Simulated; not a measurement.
Results of a calculation; reference values are marked as such.
Ionisation ladder of tellurium, from Te44+ to Te51+. Each ion is in the ground configuration listed by NIST, and IE = E(next ion) - E(this ion), with E = 0 for the bare nucleus. Level of theory: Dirac Kohn-Sham, BLYP, spin-unpolarised, spherical densities, finite nucleus; open shells fill j = l - 1/2 first; Fermi nuclear charge, rms radius 4.7423 fm (a radial shooting solver on a logarithmic mesh with Libxc functionals).

species  configuration  E (hartree)  IE, Delta-SCF (eV)  -e(HOMO) (eV)   HOMO  <r> HOMO (bohr)  IE, NIST (eV)    kind  error (eV)
Te44+     [He] 2s2 2p4  -4606.99507              7487.5         7373.7  2p3/2            0.102           7485  theory        +2.5
Te45+     [He] 2s2 2p3  -4331.83520              7716.1         7601.6  2p3/2            0.101           7714  theory        +2.1
Te46+     [He] 2s2 2p2  -4048.27225              8261.6         8140.4  2p1/2           0.0954           8240  theory       +21.6
Te47+     [He] 2s2 2p1  -3744.66448              8504.0         8382.8  2p1/2           0.0946           8499  theory        +5.0
Te48+         [He] 2s2  -3432.14850              8853.0         8754.7  2s1/2            0.113           8821  theory       +32.0
Te49+         [He] 2s1  -3106.80668              9041.5         8950.1  2s1/2            0.112         9040.8  theory        +0.6
Te50+             [He]  -2774.53851               37360          36945  1s1/2           0.0276        37196.5  theory      +163.7
Te51+              1s1  -1401.57545               38139          37770  1s1/2           0.0275        38177.7  theory       -38.9

Reference values: NIST Atomic Spectra Database (exp. = measured, semi-emp. = semi-empirical, theory = theoretical value adopted there). The ionisation energy per charge of the ion left behind rises most, in proportion, at Te50+ ([He]), from 180.83 to 732.55 eV. Spin polarisation and multiplet splitting are left out, so open shells lie too high by an amount that depends on their filling.

Beside tabulated values, note that spin-unpolarised runs miss the spin-polarisation part of the exchange energy of open shells.

Cost: 8 timed runs behind this took 0.01 to 0.04 s of wall time each (median 0.03 s), on one thread (processor not recorded).
